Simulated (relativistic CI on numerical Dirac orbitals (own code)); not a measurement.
# Forbidden transitions in Md⁹¹⁺

Calculated at this level of theory: Dirac-Coulomb-Breit CI, separate exchange-only KLI orbitals for each configuration, QED by a radiative potential, unscaled Slater integrals (own radial code, finite nucleus).

CI space (outside the closed core 1s2): 2s2 2p6, 2s2 2p5 3s, 2s2 2p5 3p, 2s2 2p5 3d, 2s 2p6 3s, 2s 2p6 3p, 2s2 2p5 4s, 2s 2p6 3d, 2s2 2p5 4p, 2s2 2p5 4d, 2s2 2p5 4f, 2s2 2p4 3s2, 2s2 2p4 3s 3p, 2s2 2p4 3s 3d, 2s2 2p4 3p2, 2s2 2p4 3p 3d. Levels of other configurations are missing.

```tsv
λ vac (nm)	Lower	Upper	Type	A (s⁻¹)	gf	Branching (%)
0.04137	2s2 2p6 1S_0 [1]	2s2 2p5 4f 3F_2 [73]	E2	3.14e+13	4.02e-03	2.8
0.04179	2s2 2p6 1S_0 [1]	2s2 2p5 4p 3D_2 [66]	E2	4.35e+12	5.70e-04	2.8
0.04952	2s2 2p6 1S_0 [1]	2s 2p6 3d 1D_2 [61]	E2	1.05e+14	1.92e-02	15.2
0.05027	2s2 2p6 1S_0 [1]	2s 2p6 3d 3D_2 [59]	E2	6.09e+13	1.15e-02	9.0
0.05121	2s2 2p6 1S_0 [1]	2s2 2p5 3d 3P°_2 [54]	M2	7.27e+11	1.43e-04	10.8
0.05220	2s2 2p6 1S_0 [1]	2s2 2p5 4f 1D_2 [49]	E2	5.66e+13	1.16e-02	5.4
0.05253	2s2 2p6 1S_0 [1]	2s2 2p5 3p 3P_1 [39]	M1	1.15e+12	1.43e-04	2.4
0.05254	2s2 2p6 1S_0 [1]	2s2 2p5 3p 3D_2 [38]	E2	9.48e+12	1.96e-03	17.4
0.06914	2s2 2p6 1S_0 [1]	2s2 2p5 3d 1D°_2 [15]	M2	1.73e+12	6.18e-04	61.3
0.07150	2s2 2p6 1S_0 [1]	2s2 2p5 3p 3P_2 [8]	E2	6.59e+12	2.53e-03	13.4
0.07910	2s2 2p5 3s 3P°_2 [2]	2s2 2p4 3s 3p 3D°_3 [79]	E2	9.15e+12	6.01e-03	4.2
0.07972	2s2 2p6 1S_0 [1]	2s2 2p5 3p 3P_1 [5]	M1	9.65e+11	2.76e-04	93.4
0.07972	2s2 2p6 1S_0 [1]	2s2 2p5 3p 3D_2 [4]	E2	5.97e+12	2.84e-03	98.9
0.19698	2s2 2p5 3d 3F°_4 [14]	2s2 2p5 3d 3F°_3 [55]	M1	1.30e+12	5.28e-03	40.2
0.19738	2s2 2p5 3p 3D_3 [6]	2s2 2p5 3p 3D_2 [38]	M1	1.40e+12	4.10e-03	2.6
0.19743	2s2 2p5 3d 3F°_3 [11]	2s2 2p5 3d 3F°_2 [52]	M1	1.41e+12	4.11e-03	4.3
0.19748	2s2 2p5 3d 1D°_2 [15]	2s2 2p5 3d 3P°_2 [54]	M1	7.78e+11	2.27e-03	11.5
0.19783	2s2 2p5 3d 3D°_3 [16]	2s2 2p5 3d 3F°_3 [55]	M1	5.56e+11	2.28e-03	17.2
0.19801	2s2 2p5 3s 1P°_1 [3]	2s2 2p5 3s 3P°_0 [18]	M1	2.00e+12	1.17e-03	82.0
0.19806	2s2 2p5 3p 3D_2 [4]	2s2 2p5 3p 3D_1 [20]	M1	1.66e+12	2.93e-03	70.8
```

Terms are leading LS components. Brackets give the number of a level in order of energy, since labels repeat. The list gives strong lines, with weight on those to low levels, among the lowest 81 of 387 levels, so that lines to higher ones, which can be the strongest, are missing. Levels whose partners in the same complex of configurations lie outside the list can be far off, and so can their lines. Rates are taken at the computed energies, electric ones in the length gauge.

At this charge energies of transitions that change n are usually good to better than 1 %, and those within a shell (Δn = 0) to a few per cent.

LS names give the leading component of a level, which can be under half, so a name can repeat, a term be missing and a line seem to break the LS rules.

Timing: the calculation behind this took 1.4 s of wall time on one thread (processor not recorded).
